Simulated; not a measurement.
```yaml
crystal:
  periodic: [false, false, false]
  atoms:
    - {symbol: O, position_ang: [0.387931, -2.399555, 0.125444]}
    - {symbol: C, position_ang: [0.127503, -1.247176, 0.070264]}
    - {symbol: N, position_ang: [0.808373, -0.156287, -0.460255]}
    - {symbol: Si, position_ang: [-0.465365, 0.846804, 0.066473]}
    - {symbol: F, position_ang: [-1.335688, 1.544181, -1.037633]}
    - {symbol: Cl, position_ang: [-0.118084, 2.209495, 1.491973]}
    - {symbol: O, position_ang: [-1.028517, -0.633849, 0.570876]}
    - {symbol: H, position_ang: [1.715846, -0.220716, -0.882943]}
basis:
  gaussian: {orbitals: aug-pcseg-2, final_grid: {core_spheres: 1, valence_spheres: 1, degree: 1}}
hamiltonian: {xc: {name: PBE}}
```

```sh
$ dft run in.yaml --threads 4 --pin off --events-out ev --progress --plain --max-ram 10444MiB
```

Output, abridged:

```
Functional definition: PBE
1683 factors; their error is unknown
mean field evaluation 1: about -29732.6960 eV, gradient 9.0e1 eV
mean field evaluation 2: about -29688.0461 eV, gradient 1.7e2 eV
mean field evaluation 4: about -29745.1146 eV, gradient 2.4e1 eV
mean field evaluation 8: about -29746.1306 eV, gradient 3.1e-1 eV
mean field evaluation 16: about -29870.7524 eV, gradient 1.4e-1 eV
a density is far from that of the atoms, so the factors are made again for it
3555 factors; integrals over basis functions are off by at most 9.3e-5 eV
mean field -30297.68134418 eV, -1113.4192528928 hartree, gradient 1.6e-5 eV, S^2 0.000000; 0 other end points of the search recorded, 0 dependent functions left out
reference -30297.68135644 eV, -1113.4192533430 hartree; 35, 35 occupied and 318, 318 virtual orbitals, 3555 factors
Total energy: -30297.68135644 eV, -1113.4192533430 hartree
```

Problem. What is wrong with this run?

Solution. The integration grid is far too coarse. The run converged. The result belongs to that input, not to the molecule as meant.
